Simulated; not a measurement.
Reactions of CH4ClFGeO2, SMILES `C[O][Ge]([OH])([F])[Cl]`.

Gas-phase electronic energies from the program, PBE0-D4/def2-TZVP geometries. CCSD(T)/CBS adds triple-zeta CCSD(T) − MP2 to the extrapolated MP2 energy (def2 sets, frozen cores). This one scheme is used for every species, atoms too. Functionals use def2-TZVPP. No spin–orbit coupling; open shells (•) take unrestricted orbitals. Spin–orbit coupling would lower the free atoms: a little for C, Cl, F, O; clearly for Ge. Bonds to Ge, Se are less sure, by a few kJ/mol each and by 10 to 20 or more in all where they break to atoms, as the def2 sets lack core-valence functions. Scalar relativity is left out up to krypton. Each species was taken in one conformer, which may not be the lowest.

| reaction | ωB97M-V (kcal/mol) | CCSD(T)/CBS(def2) (kcal/mol) |
| --- | --- | --- |
| `C[O][Ge]([OH])([F])[Cl]` + H₂ → `C[O][GeH]([OH])[Cl]` + H–F | 11.3 | 9.9 |
| `C[O][Ge]([OH])([F])[Cl]` + SiH₄ → `C[O][Ge]([OH])([SiH3])[Cl]` + H–F | 11.9 | 9.5 |
| `C[O][Ge]([OH])([F])[Cl]` → `[CH2]` (triplet) + `[OH][Ge]([OH])([F])[Cl]` | 91.9 | 91.0 |
| `C[O][Ge]([OH])([F])[Cl]` + H₂ → `C[O][GeH]([OH])[F]` + HCl | 12.1 | 11.8 |
| `C[O][Ge]([OH])([F])[Cl]` → `C[O][Ge][Cl]` + `OF` | 130.5 | 134.8 |
| `C[O][Ge]([OH])([F])[Cl]` → F• + `C[O][Ge]([OH])[Cl]`• | 128.1 | 132.8 |
| `C[O][Ge]([OH])([F])[Cl]` + H₂ → `C[O][GeH]([F])[Cl]` + H₂O | 5.7 | 5.3 |
| `C[O][Ge]([OH])([F])[Cl]` + `C#C[SeH]` → `C#C[Se]C` + `[OH][Ge]([OH])([F])[Cl]` | -14.2 | -14.9 |
| `C[O][Ge]([OH])([F])[Cl]` → C• + Cl• + F• + Ge• + 4 H• + 2 O• | 883.4 | 888.5 |
| `C[O][Ge]([OH])([F])[Cl]` + H₂O → `[OH][Ge]([OH])([F])[Cl]` + CH₃OH | 0.3 | 1.5 |

Largest T1 diagnostic: 0.015, for `C[O][Ge]([OH])[Cl]`•.

Wall-clock times of runs on species here (2 to 13 atoms): B97M-V/def2-TZVPP single point (13 runs), 0.15 to 11 s each on 2 to 4 threads; PBE0-D4/def2-TZVP relaxation (17 runs), 0.15 to 63 s each on 2 to 4 threads, plus one NVIDIA H100 GPU for 5 of the runs. They ran on various AMD EPYC, Arm Neoverse and Intel Xeon processors (where recorded). Some hosts and some GPUs were shared, so the times are rough. The program was a development build.
